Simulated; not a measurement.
All-electron atom: Cf XXV in [Xe] 4f14 5d6. Method: scalar-relativistic Kohn-Sham, PBE, spin-unpolarised, spherical densities, point nucleus; computed with a radial shooting solver on a logarithmic mesh with Libxc functionals.

Normalised radial functions P(r) = r R(r), r in bohr:

r	5s
0.0008699	0.1810
0.001133	0.2102
0.001475	0.2415
0.001936	0.2742
0.002521	0.3037
0.003283	0.3266
0.004274	0.3369
0.005566	0.3258
0.007247	0.2831
0.009437	0.1983
0.01229	0.0650
0.016	-0.1118
0.021	-0.3113
0.02735	-0.4624
0.03561	-0.4852
0.04637	-0.2999
0.06038	0.0941
0.07862	0.5333
0.1024	0.6930
0.1333	0.3020
0.1736	-0.4872
0.2278	-0.9866
0.2967	-0.5024
0.3863	0.6944
0.503	1.5670
0.655	1.4525
0.8529	0.7519
1.111	0.2147
1.446	0.0304
1.883	0.0018

5s: eigenvalue -955.85 eV, 4 radial nodes at r = 0.0136, 0.0571, 0.148, 0.334 bohr, <r> = 0.570 bohr, 90 % of the charge inside 0.797 bohr.

Cost: the calculation behind this took 0.16 s (wall time) on one thread (processor not recorded).
